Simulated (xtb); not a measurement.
xtb input (GFN2-xTB):

```bash
xtb mol.xyz --gfn 2 --sp --chrg 0 --uhf 2
```
mol.xyz:
```
1

C      0.00000000     0.00000000     0.00000000
```

Output:

```
-----------------------------------------------------------
     |                   =====================                   |
     |                           x T B                           |
     |                   =====================                   |
     |                         S. Grimme                         |
     |          Mulliken Center for Theoretical Chemistry        |
     |                    University of Bonn                     |
      -----------------------------------------------------------

   xtb is free software: you can redistribute it and/or modify it under
   the terms of the GNU Lesser General Public License as published by
   the Free Software Foundation, either version 3 of the License, or
   (at your option) any later version.

   xtb is distributed in the hope that it will be useful,
   but WITHOUT ANY WARRANTY; without even the implied warranty of
   MERCHANTABILITY or FITNESS FOR A PARTICULAR PURPOSE.  See the
   GNU Lesser General Public License for more details.

   Cite this work as:
   * C. Bannwarth, E. Caldeweyher, S. Ehlert, A. Hansen, P. Pracht,
     J. Seibert, S. Spicher, S. Grimme, WIREs Comput. Mol. Sci., 2020, 11,
     e01493. DOI: 10.1002/wcms.1493

   for GFN2-xTB:
   * C. Bannwarth, S. Ehlert and S. Grimme., J. Chem. Theory Comput., 2019,
     15, 1652-1671. DOI: 10.1021/acs.jctc.8b01176
   for GFN1-xTB:
   * S. Grimme, C. Bannwarth, P. Shushkov, J. Chem. Theory Comput., 2017,
     13, 1989-2009. DOI: 10.1021/acs.jctc.7b00118
   for GFN0-xTB:
   * P. Pracht, E. Caldeweyher, S. Ehlert, S. Grimme, ChemRxiv, 2019, preprint.
     DOI: 10.26434/chemrxiv.8326202.v1
   for GFN-FF:
   * S. Spicher and S. Grimme, Angew. Chem. Int. Ed., 2020, 59, 15665-15673.
     DOI: 10.1002/anie.202004239

   for ALPB and GBSA implicit solvation:
   * S. Ehlert, M. Stahn, S. Spicher, S. Grimme, J. Chem. Theory Comput.,
     2021, 17, 4250-4261. DOI: 10.1021/acs.jctc.1c00471

   for ddCOSMO and CPCM-X implicit solvation:
   * M. Stahn, S. Ehlert, S. Grimme, J. Phys. Chem. A,
     2023, XX, XXXX-XXXX. DOI: 10.1021/acs.jpca.3c04382

   for DFT-D4:
   * E. Caldeweyher, C. Bannwarth and S. Grimme, J. Chem. Phys., 2017,
     147, 034112. DOI: 10.1063/1.4993215
   * E. Caldeweyher, S. Ehlert, A. Hansen, H. Neugebauer, S. Spicher,
     C. Bannwarth and S. Grimme, J. Chem. Phys., 2019, 150, 154122.
     DOI: 10.1063/1.5090222
   * E. Caldeweyher, J.-M. Mewes, S. Ehlert and S. Grimme, Phys. Chem. Chem. Phys.
     2020, 22, 8499-8512. DOI: 10.1039/D0CP00502A

   for sTDA-xTB:
   * S. Grimme and C. Bannwarth, J. Chem. Phys., 2016, 145, 054103.
     DOI: 10.1063/1.4959605

   in the mass-spec context:
   * V. Asgeirsson, C. Bauer and S. Grimme, Chem. Sci., 2017, 8, 4879.
[...]
  32     -1.7932964  0.000000E+00  0.135E-02    0.00       0.0  T
  33     -1.7932964  0.000000E+00  0.108E-02    0.00       0.0  T
  34     -1.7932964  0.000000E+00  0.863E-03    0.00       0.0  T
  35     -1.7932964  0.000000E+00  0.690E-03    0.00       0.0  T
  36     -1.7932964  0.000000E+00  0.552E-03    0.00       0.0  T
  37     -1.7932964  0.000000E+00  0.442E-03    0.00       0.0  T
  38     -1.7932964  0.000000E+00  0.353E-03    0.00       0.0  T
  39     -1.7932964  0.000000E+00  0.283E-03    0.00       0.0  T
  40     -1.7932964  0.000000E+00  0.226E-03    0.00       0.0  T
  41     -1.7932964  0.000000E+00  0.181E-03    0.00       0.0  T
  42     -1.7932964  0.000000E+00  0.145E-03    0.00       0.0  T
  43     -1.7932964  0.000000E+00  0.116E-03    0.00       0.0  T
  44     -1.7932964  0.000000E+00  0.926E-04    0.00       0.0  T
  45     -1.7932964  0.000000E+00  0.741E-04    0.00       0.0  T

   *** convergence criteria satisfied after 45 iterations ***

         #    Occupation            Energy/Eh            Energy/eV
      -------------------------------------------------------------
         1        2.0000           -0.6918215             -18.8254
         2        0.6667           -0.4732266             -12.8772
         3        0.6667           -0.4732266             -12.8772 (HOMO)
         4        0.6667           -0.4732266             -12.8772 (LUMO)
      -------------------------------------------------------------
                  HL-Gap            0.0000000 Eh            0.0000 eV
             Fermi-level           -0.5275461 Eh          -14.3553 eV

 transition dipole moment (au) for excitation:           2           3
     X       Y       Z
   0.0000   0.0000   0.0000  total (au/Debye):    0.000   0.000
 dE (eV)             :    0.000
 oscillator strength :  0.00000E+00

 SCC (total)                   0 d,  0 h,  0 min,  0.002 sec
 SCC setup                      ...        0 min,  0.000 sec (  5.527%)
 Dispersion                     ...        0 min,  0.000 sec (  1.359%)
 classical contributions        ...        0 min,  0.000 sec (  0.394%)
 integral evaluation            ...        0 min,  0.000 sec (  3.969%)
 iterations                     ...        0 min,  0.001 sec ( 72.894%)
 molecular gradient             ...        0 min,  0.000 sec (  6.401%)
 printout                       ...        0 min,  0.000 sec (  8.730%)

         :::::::::::::::::::::::::::::::::::::::::::::::::::::
         ::                     SUMMARY                     ::
         :::::::::::::::::::::::::::::::::::::::::::::::::::::
         :: total energy              -1.793296371365 Eh    ::
         :: gradient norm              0.000000000000 Eh/a0 ::
         :: HOMO-LUMO gap              0.000000000000 eV    ::
         ::.................................................::
         :: SCC energy                -1.793296371365 Eh    ::
         :: -> isotropic ES           -0.025000000000 Eh    ::
         :: -> anisotropic ES          0.000000000000 Eh    ::
Note: The following floating-point exceptions are signalling: IEEE_DENORMAL
normal termination of xtb
         :: -> anisotropic XC          0.000000000000 Eh    ::
         :: -> dispersion              0.000000000000 Eh    ::
         :: repulsion energy           0.000000000000 Eh    ::
         :: add. restraining           0.000000000000 Eh    ::
         :: total charge               0.000000000000 e     ::
         :::::::::::::::::::::::::::::::::::::::::::::::::::::

           -------------------------------------------------
          |                Property Printout                |
           -------------------------------------------------

    * Orbital Energies and Occupations

         #    Occupation            Energy/Eh            Energy/eV
      -------------------------------------------------------------
         1        2.0000           -0.6918215             -18.8254
         2        0.6667           -0.4732266             -12.8772
         3        0.6667           -0.4732266             -12.8772 (HOMO)
         4        0.6667           -0.4732266             -12.8772 (LUMO)
      -------------------------------------------------------------
                  HL-Gap            0.0000000 Eh            0.0000 eV
             Fermi-level           -0.5275461 Eh          -14.3553 eV

     #   Z          covCN         q      C6AA      α(0)
     1   6 C        0.000     0.000    49.264    12.336

 Mol. C6AA /au·bohr⁶  :         49.263764
 Mol. C8AA /au·bohr⁸  :       1424.793668
 Mol. α(0) /au        :         12.336204

Wiberg/Mayer (AO) data.
largest (>0.10) Wiberg bond orders for each atom

 ---------------------------------------------------------------------------
     #   Z sym  total        # sym  WBO       # sym  WBO       # sym  WBO
 ---------------------------------------------------------------------------
     1   6 C    0.000
 ---------------------------------------------------------------------------

molecular dipole:
                 x           y           z       tot (Debye)
 q only:        0.000       0.000       0.000
   full:        0.000       0.000       0.000       0.000
molecular quadrupole (traceless):
                xx          xy          yy          xz          yz          zz
 q only:        0.000       0.000       0.000       0.000       0.000       0.000
  q+dip:        0.000       0.000       0.000       0.000       0.000       0.000
   full:        0.000       0.000       0.000       0.000       0.000       0.000

           -------------------------------------------------
          | TOTAL ENERGY               -1.793296371365 Eh   |
          | GRADIENT NORM               0.000000000000 Eh/α |
          | HOMO-LUMO GAP               0.000000000000 eV   |
           -------------------------------------------------

------------------------------------------------------------------------
------------------------------------------------------------------------
 total:
 SCF:
```
